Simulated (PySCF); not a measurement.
# Nuclear quadrupole coupling in `C/N=C(C)/C=C/F`

Compound: C5H8FN.
Numbering: `[CH3:1]/[N:2]=[C:3]([CH3:4])/[CH:5]=[CH:6]/[F:7]` (hydrogens: H8, H9, H10 on C1; H11, H12, H13 on C4; H14 on C5; H15 on C6)

Geometry (GFN2-xTB, Å), atoms numbered from 1 in this order:
```xyz
15
C5H8FN angstrom
C     -2.0562   -0.4569    0.0500
N     -0.6572   -0.7534   -0.0090
C      0.1953    0.1497   -0.2743
C     -0.1399    1.5915   -0.5506
C      1.6063   -0.2198   -0.3191
C      2.0277   -1.4643   -0.1355
F      3.3268   -1.7820   -0.1801
H     -2.2793    0.3178    0.7907
H     -2.5782   -1.3723    0.3254
H     -2.4361   -0.1090   -0.9159
H      0.7494    2.1846   -0.7386
H     -0.6772    2.0146    0.2987
H     -0.7986    1.6547   -1.4170
H      2.3246    0.5635   -0.5123
H      1.3881   -2.3107    0.0599
```

Field gradients from the PBE0/pcSseg-1 density (PySCF, non-relativistic), principal values in atomic units, ordered |Vxx| ≤ |Vyy| ≤ |Vzz|:

```
atom     Vxx     Vyy      Vzz
  N2  0.4664  0.5552  -1.0216
```

Q: Find the asymmetry η = (Vxx − Vyy)/Vzz and the couplings χ = eQV/h (234.96 MHz × Q in barn × V in au), with Q(14N) = 0.02044 b.

A: 
| atom | environment | nucleus | η | χzz (MHz) | χxx (MHz) | χyy (MHz) |
| --- | --- | --- | --- | --- | --- | --- |
| N2 | imine nitrogen | 14N | 0.09 | -4.907 | 2.240 | 2.666 |

The tensor is traceless: Vxx + Vyy + Vzz = 0.

Q: What is Vzz at N2 in SI units (1 au = 9.71736 × 10²¹ V/m²)?

A: -1.0216 au = -9.928 × 10²¹ V/m².

Q: And the gradient at the other heavy atoms, for which no coupling is worked out here?

A: 
```tsv
atom	environment	Vzz (au)	η
C1	N-methyl carbon	0.190	0.31
C3	imine carbon	0.341	0.29
C4	methyl carbon	0.046	0.84
C5	alkene CH carbon	0.185	0.47
C6	vinylic C–F carbon	-0.523	0.45
F7	vinyl fluorine	2.885	0.23
```

Were the hydrogens deuterons (Q(2H) = 0.00286 b), χzz would run from 201 kHz (H8 and H10) to 220 kHz (H14).

Geometry: GFN2-xTB, one conformer, isolated molecule. GFN2-xTB bond lengths can be off by several hundredths of an ångström, more for odd bonds, and the gradients follow them. These gradients aren't converged with respect to the basis.

The run behind these numbers computed NMR shieldings as well. Time: 14 s of wall time; peak memory 0.75 GiB. Hardware: Arm Neoverse V2, one thread, shared host with 96 logical CPUs at a one-minute load of 14.
